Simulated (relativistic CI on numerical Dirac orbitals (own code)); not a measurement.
**Slater and spin-orbit integrals, Ra III**

Method of calculation: Dirac-Coulomb-Breit CI, orbitals from a KLI potential per configuration, QED by a radiative potential, valence Slater integrals scaled by 0.85, P86 correlation energy added to each configuration (own radial code, finite nucleus).

Slater integrals F^k, G^k are unscaled and averaged over j, outside the closed core [Xe] 4f14 5d10; ζ comes from projecting the Hamiltonian with its Breit term on Σ l·s of the shell.

- 6s2 6p5 6d: ζ(6p) = 32523, F^2(6p,6d) = 34118, G^1(6p,6d) = 35317, G^3(6p,6d) = 22295, ζ(6d) = 854.11 cm⁻¹; <r>(6p) = 2.041, <r^2>(6p) = 4.689, <r>(6d) = 3.138, <r^2>(6d) = 11.2 (bohr units).
- 6s2 6p5 6f: ζ(6p) = 33453, F^2(6p,6f) = 6098.9, G^2(6p,6f) = 2071.7, G^4(6p,6f) = 1620.5, ζ(6f) = 115.85 cm⁻¹; <r>(6p) = 2.015, <r^2>(6p) = 4.564, <r>(6f) = 7.433, <r^2>(6f) = 61.67 (bohr units).
- 6s2 6p5 7s: ζ(6p) = 33015, G^1(6p,7s) = 6793.9 cm⁻¹; <r>(6p) = 2.029, <r^2>(6p) = 4.635, <r>(7s) = 3.928, <r^2>(7s) = 17.14 (bohr units).

In this model ζ of a weakly bound d, f or g electron outside closed shells comes out too small, for d by up to a factor of two or three and at times with the wrong sign; that of an outer p electron is too small as well.

Correlation outside the listed configurations is missing or only estimated: errors of thousands of cm⁻¹ between configurations and terms are usual at this charge. Rates and lifetimes follow the computed energies and can be off by large factors. The fine structure of a lone outer electron comes out too small, for d and f at times inverted, and misplaced configurations move strength between like terms.

Averages of the first 10 configurations, taken without configuration mixing, which lowers the lowest level and can move excited configurations by several eV; other configurations of the list can lie among them:

```json
{"Configuration": "6s2 6p6", "Parity": "even", "States": "1", "Average energy above the lowest level (eV)": "0.0"}
{"Configuration": "6s2 6p5 6d", "Parity": "odd", "States": "60", "Average energy above the lowest level (eV)": "18.2"}
{"Configuration": "6s2 6p5 6f", "Parity": "even", "States": "84", "Average energy above the lowest level (eV)": "27.5"}
{"Configuration": "6s2 6p5 7s", "Parity": "odd", "States": "12", "Average energy above the lowest level (eV)": "17.8"}
{"Configuration": "6s2 6p5 7p", "Parity": "even", "States": "36", "Average energy above the lowest level (eV)": "21.8"}
{"Configuration": "6s2 6p5 5f", "Parity": "even", "States": "84", "Average energy above the lowest level (eV)": "22.6"}
{"Configuration": "6s 6p6 6d", "Parity": "even", "States": "20", "Average energy above the lowest level (eV)": "39.5"}
{"Configuration": "6s2 6p5 8s", "Parity": "odd", "States": "12", "Average energy above the lowest level (eV)": "25.7"}
{"Configuration": "6s2 6p5 7d", "Parity": "odd", "States": "60", "Average energy above the lowest level (eV)": "26.2"}
{"Configuration": "6s2 6p5 8p", "Parity": "even", "States": "36", "Average energy above the lowest level (eV)": "27.3"}
```

The run behind this took 2.9 s of wall time on one thread of Arm Neoverse N1. The host was shared, so the time is rough.
